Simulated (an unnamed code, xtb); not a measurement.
**Relative energy of two isomers of C3H12GeSi**

Structure a is `CC[SiH2][GeH2][CH3]`, a singlet and structure b is `C[CH2][Ge@H]([CH3])[SiH3]`, a singlet. Both are isolated molecules in the gas phase, relaxed with PBE0-D3(BJ)/def2-SVP, each in the lowest conformer that the search found.

Task: Estimate which is lower in electronic energy at CCSD(T)/def2-SVP + ΔMP2/def2-TZVPP, and by roughly how much.

Result: The CCSD(T)/def2-SVP + ΔMP2/def2-TZVPP calculation puts structure a lower, by 1.07 kcal/mol.

How the difference moves with the method:

```tsv
level	geometry	E(b) − E(a) (kcal/mol)	departure from the last row (kcal/mol)	job, with rough time for the two
GFN2-xTB	GFN2-xTB	−0.21	−1.28	optimisation
HF/STO-3G	GFN2-xTB	+2.71	+1.64	single point, 0.48 s
r2SCAN-D4/def2-SVP	GFN2-xTB	+2.15	+1.08	single point, 4.2 s
PBE0-D3(BJ)/def2-SVP	PBE0-D3(BJ)/def2-SVP	+2.36	+1.30	optimisation, 72 s
HF/def2-SVP	PBE0-D3(BJ)/def2-SVP	+2.56	+1.49	part of the CCSD(T) run
MP2/def2-SVP	PBE0-D3(BJ)/def2-SVP	+1.54	+0.47	part of the CCSD(T) run
CCSD(T)/def2-SVP	PBE0-D3(BJ)/def2-SVP	+1.66	+0.59	single point
CCSD(T)/def2-SVP + ΔMP2/def2-TZVPP	PBE0-D3(BJ)/def2-SVP	+1.07		single point, 81 s
```

As drawn, b has 1 C–Ge, 1 Si–H in place of 1 C–Si, 1 Ge–H.

GFN2-xTB finds them nearly level. The largest departure from CCSD(T)/def2-SVP + ΔMP2/def2-TZVPP is that of HF/STO-3G, 1.64 kcal/mol. The last row adds to CCSD(T) the change of the MP2 difference between the two basis sets, here −0.59 kcal/mol.

With thermal terms from frequencies at re-optimised GFN2-xTB minima (ideal gas, soft modes damped towards free rotors, one conformer each, 298.15 K, 1 atm): the zero-point term adds −0.39 kcal/mol; ΔH is +1.01 and ΔG +0.21 kcal/mol. In free energy the two are nearly level.

The correlated steps freeze 17 core orbitals; the filled d shell of Ge is correlated, in a basis made for valence electrons. Mirror images aren't counted in ΔG. Codes used: unnamed code, xtb 6.7.1; the last row on 4 threads of Arm Neoverse V1 on a shared host.

Wall-clock times with 17 atoms in the input: unnamed code (10 runs), 0.24 to 41 s each. They ran on 4 threads of Arm Neoverse V1. Each time covers all that its run computed. The machines were shared with other jobs. The unnamed code was a development build.
